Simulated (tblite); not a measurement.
Parent: `[CH2:1]=[C:2]([CH3:3])[Si@@H:4]([Cl:5])[CH2:6][CH2:7][CH3:8]` with C1–C2–Si4–Cl5 123°, C2–Si4–C6–C7 56°, Si4–C6–C7–C8 -178°, C6H13ClSi.

Structures optimised with GFN2-xTB, isolated species. One conformer each, not checked by frequencies here.

```json
{"coordinate of the parent": "C1=C2", "value": "1.327 Å"}
{"coordinate of the parent": "C2–C3", "value": "1.500 Å"}
{"coordinate of the parent": "C2–Si4", "value": "1.895 Å"}
{"coordinate of the parent": "Si4–Cl5", "value": "2.033 Å"}
{"coordinate of the parent": "Si4–C6", "value": "1.905 Å"}
{"coordinate of the parent": "C6–C7", "value": "1.528 Å"}
{"coordinate of the parent": "C7–C8", "value": "1.524 Å"}
{"coordinate of the parent": "C1–C2–C3", "value": "121.2°"}
{"coordinate of the parent": "C1–C2–Si4", "value": "122.0°"}
{"coordinate of the parent": "C3–C2–Si4", "value": "116.8°"}
{"coordinate of the parent": "C2–Si4–Cl5", "value": "108.9°"}
{"coordinate of the parent": "C2–Si4–C6", "value": "109.9°"}
{"coordinate of the parent": "Cl5–Si4–C6", "value": "108.1°"}
{"coordinate of the parent": "Si4–C6–C7", "value": "113.1°"}
{"coordinate of the parent": "C6–C7–C8", "value": "111.8°"}
```

**Question.** How does the shared frame change in `[CH2:1]=[C:2]([CH3:3])[Si@H:4]([Cl:5])/[CH:6]=[CH:7]\[CH3:8]` with C1–C2–Si4–Cl5 118°, C2–Si4–C6–C7 -68°, C6H11ClSi? Atoms pair as C1 = C1, C2 = C2, C3 = C3, Si4 = Si4, Cl5 = Cl5, C6 = C6, C7 = C7, C8 = C8 (parent first).

**Answer.** 
```
    parent    relative  value in the relative  change
     C1=C2       C1=C2                1.327 Å   0.000
     C2–C3       C2–C3                1.500 Å   0.000
    C2–Si4      C2–Si4                1.897 Å  +0.002
   Si4–Cl5     Si4–Cl5                2.037 Å  +0.004
    Si4–C6      Si4–C6                1.880 Å  -0.025
     C6–C7       C6=C7                1.328 Å  -0.200
     C7–C8       C7–C8                1.489 Å  -0.035
  C1–C2–C3    C1–C2–C3                 121.2°     0.0
 C1–C2–Si4   C1–C2–Si4                 122.4°    +0.4
 C3–C2–Si4   C3–C2–Si4                 116.4°    -0.4
C2–Si4–Cl5  C2–Si4–Cl5                 107.8°    -1.1
 C2–Si4–C6   C2–Si4–C6                 112.5°    +2.6
Cl5–Si4–C6  Cl5–Si4–C6                 106.9°    -1.2
 Si4–C6–C7   Si4–C6–C7                 126.6°   +13.5
  C6–C7–C8    C6–C7–C8                 125.9°   +14.1
```

Of the parent's bonds, C6–C7 changes most (-0.200 Å). Point group C1 → C1.

These are computed values.

Cost: of two timed runs behind this (GFN2-xTB geometry optimisation; inputs of 19 to 21 atoms), the shorter took 2.1 s of wall time and the longer 3.4 s, on one thread of AMD EPYC or Arm Neoverse N1. The hosts were shared with other jobs.
